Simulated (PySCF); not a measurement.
## $^{19}$F chemical shifts

- GFN2-xTB structure
- shielding tensors at PBE0/pcSseg-1 (GIAO)
- code: PySCF 2.14
- gas phase, equivalent nuclei averaged, one conformer, no relativistic terms

Shieldings were converted by a linear fit to measured shifts: $^{19}$F (scatter 6.0 ppm rms, 7.0 ppm with the 5 outliers that the fit left out vs CFCl3, solution or neat liquid, with a term for F on sp3 carbon). A few per cent of atoms miss by over 2 rms, more outside the fitted compound classes.

Q: Give the $^{19}$F shifts of `O=C1[C@@H](CF)O[C@@H]1C(F)(F)F`, `O=C1[C@H](C(F)(F)F)O[C@@H]1CF`, `C=C(OC(F)F)C(=O)C(F)F`, `O=C1CO[C@@H]1[C@H](F)C(F)(F)F`, `O=C([C@@H]1OC[C@H]1F)C(F)(F)F`, `F[C@@H]([SiH3])CC[SiH2]S[SiH3]`, `N[SiH2]NCC(F)(F)F`.

A: 
```json
{"compound": "[O:1]=[C:2]1[C@@H:3]([CH2:4][F:5])[O:6][C@@H:7]1[C:8]([F:9])([F:10])[F:11]", "environment": "F9/10/11: fluorine of a CF3 group (×3)", "δ (ppm)": "-74.7"}
{"compound": "[O:1]=[C:2]1[C@@H:3]([CH2:4][F:5])[O:6][C@@H:7]1[C:8]([F:9])([F:10])[F:11]", "environment": "F5: fluorine on an sp3 carbon", "δ (ppm)": "-226.7"}
{"compound": "[O:1]=[C:2]1[C@H:3]([C:4]([F:5])([F:6])[F:7])[O:8][C@@H:9]1[CH2:10][F:11]", "environment": "F5/6/7: fluorine of a CF3 group (×3)", "δ (ppm)": "-75.1"}
{"compound": "[O:1]=[C:2]1[C@H:3]([C:4]([F:5])([F:6])[F:7])[O:8][C@@H:9]1[CH2:10][F:11]", "environment": "F11: fluorine on an sp3 carbon", "δ (ppm)": "-216.3"}
{"compound": "[CH2:1]=[C:2]([O:3][CH:4]([F:5])[F:6])[C:7](=[O:8])[CH:9]([F:10])[F:11]", "environment": "F5/6: fluorine of a CF2 group (×2)", "δ (ppm)": "-83.5"}
{"compound": "[CH2:1]=[C:2]([O:3][CH:4]([F:5])[F:6])[C:7](=[O:8])[CH:9]([F:10])[F:11]", "environment": "F10/11: fluorine of a CF2 group (×2)", "δ (ppm)": "-133.3"}
{"compound": "[O:1]=[C:2]1[CH2:3][O:4][C@@H:5]1[C@H:6]([F:7])[C:8]([F:9])([F:10])[F:11]", "environment": "F9/10/11: fluorine of a CF3 group (×3)", "δ (ppm)": "-76.6"}
{"compound": "[O:1]=[C:2]1[CH2:3][O:4][C@@H:5]1[C@H:6]([F:7])[C:8]([F:9])([F:10])[F:11]", "environment": "F7: fluorine on an sp3 carbon", "δ (ppm)": "-209.8"}
{"compound": "[O:1]=[C:2]([C@@H:3]1[O:4][CH2:5][C@H:6]1[F:7])[C:8]([F:9])([F:10])[F:11]", "environment": "F9/10/11: fluorine of a CF3 group (×3)", "δ (ppm)": "-75.6"}
{"compound": "[O:1]=[C:2]([C@@H:3]1[O:4][CH2:5][C@H:6]1[F:7])[C:8]([F:9])([F:10])[F:11]", "environment": "F7: fluorine on an sp3 carbon", "δ (ppm)": "-164.8"}
{"compound": "F[C@@H]([SiH3])CC[SiH2]S[SiH3]", "environment": "fluorine on an sp3 carbon", "δ (ppm)": "-220.6"}
{"compound": "N[SiH2]NCC(F)(F)F", "environment": "fluorine of a CF3 group (×3)", "δ (ppm)": "-77.0"}
```

Run times: 7 timed runs behind this (PBE0/pcSseg-1 NMR shielding; inputs of 15 to 21 atoms) took 44 to 83 s of wall time each (median 68 s), on one thread of Arm Neoverse N1 or Arm Neoverse V2. The hosts were shared, so the times are rough.
